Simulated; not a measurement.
Cost and result up the ladder for Pd₁₉C (relaxed from a model of CPd19 flat piece, whose bonding it doesn't keep) (20 atoms). Charge 0, multiplicity 1. Geometry: r2SCAN-D4/def2-SVP, loosely relaxed.

```csv
atom,x (Å),y (Å),z (Å)
C1,-1.174,1.741,-0.738
Pd2,-2.461,1.856,0.728
Pd3,0.300,2.179,1.653
Pd4,-1.291,0.172,2.344
Pd5,1.273,0.240,3.365
Pd6,-1.052,3.714,-0.694
Pd7,0.778,1.786,-1.001
Pd8,1.229,-0.147,0.839
Pd9,-0.637,-2.147,1.414
Pd10,-0.478,-1.699,3.959
Pd11,0.150,3.444,-3.088
Pd12,-1.690,1.538,-2.566
Pd13,-1.179,-0.233,-0.465
Pd14,2.395,-2.311,0.086
Pd15,1.719,-2.320,2.646
Pd16,0.832,0.950,-3.611
Pd17,-0.846,-1.098,-3.004
Pd18,1.462,-0.725,-1.753
Pd19,-0.118,-2.742,-1.056
Pd20,0.787,-4.198,0.941
```

The program on 4 threads of AMD EPYC 7R13 on a shared host and a share (37 GiB) of an NVIDIA H100 80GB HBM3. Times are rough, and most runs start from the orbitals of an earlier one. No level here is sound enough to serve as a yardstick. Binding counts from free atoms at the same level (C triplet, Pd singlet; other spins of the atoms weren't run), without zero-point energy or a counterpoise term.

In the def2 sets Pd takes a core potential; there is no spin–orbit coupling. Single mean-field runs in def2-SVP, def2-TZVP are fitted with def2-universal-jkfit. No other spin state of charge 0 was run.

Run but left out: MP2/def2-SVP (restricted singlet, unstable towards broken spin symmetry).

| level | functions | wall time | binding energy per atom (eV) | remarks |
| --- | --- | --- | --- | --- |
| PBE-D4/def2-SVP | 603 | 11 s | 2.99 | loose geometry, restricted SCF unstable in HF |
| PBE0-D4/def2-SVP | 603 | 13 s | 2.30 | loose geometry, restricted SCF unstable in HF |
| BLYP-D4/def2-TZVP | 791 | 16 s | 2.77 | loose geometry, restricted SCF unstable in HF |
| PBE-D4/def2-TZVP (with forces) | 791 | 16 s | 3.03 | loose geometry, restricted SCF unstable in HF |
| r2SCAN-D4/def2-TZVP | 791 | 18 s | 3.10 | loose geometry, restricted SCF unstable in HF |
| PBE0-D4/def2-TZVP | 791 | 21 s | 2.33 | loose geometry, restricted SCF unstable in HF |
